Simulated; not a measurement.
Reactions of Cl2H4OSi2, SMILES `[SiH3]O[SiH](Cl)Cl`.

Calculated with an electronic-structure code (gas phase, PBE0-D4/def2-TZVP geometries, no zero-point term in ΔE). CCSD(T)/CBS is the MP2 limit (def2-TZVPP, def2-QZVPP) plus CCSD(T) − MP2 in def2-TZVPP, frozen cores. This one scheme is used for every species. DFT in def2-TZVPP. Elements past krypton have def2 core potentials. For I outer-core shells are correlated without core-valence functions, which leaves a few kJ/mol of doubt a bond. One conformer a species, not always the lowest.

```csv
reaction,MP2/CBS(def2) (kcal/mol),ωB97M-V (kcal/mol),HF/CBS(def2) (kcal/mol),CCSD/CBS(def2) (kcal/mol),CCSD(T)/CBS(def2) (kcal/mol)
`[SiH3]O[SiH](Cl)Cl` + `COB(O)Cl` → `O[Si](Cl)(Cl)O[SiH3]` + `COBCl`,2.3,3.2,2.6,2.6,2.6
`[SiH3]O[SiH](Cl)Cl` + HI → `Cl[SiH](Cl)I` + `O[SiH3]`,9.0,12.5,17.3,12.2,11.5
`[SiH3]O[SiH](Cl)Cl` + `NC(F)(F)N[SiH3]` → `[SiH3]N[SiH](Cl)Cl` + `NC(F)(F)O[SiH3]`,15.8,14.7,15.3,15.4,15.2
`[SiH3]O[SiH](Cl)Cl` + `C#C` → `C#C[SiH](Cl)Cl` + `O[SiH3]`,21.6,22.6,26.1,23.1,22.4
```

Largest T1 diagnostic: 0.013, for `C#C`.

Wall times of runs on species here: PBE0-D4/def2-TZVP vibrational analysis (8 runs), 3.6 s to 4.8 min each. They ran on 2 to 4 threads of Arm Neoverse V1 (where recorded). Some shared hosts; development build.
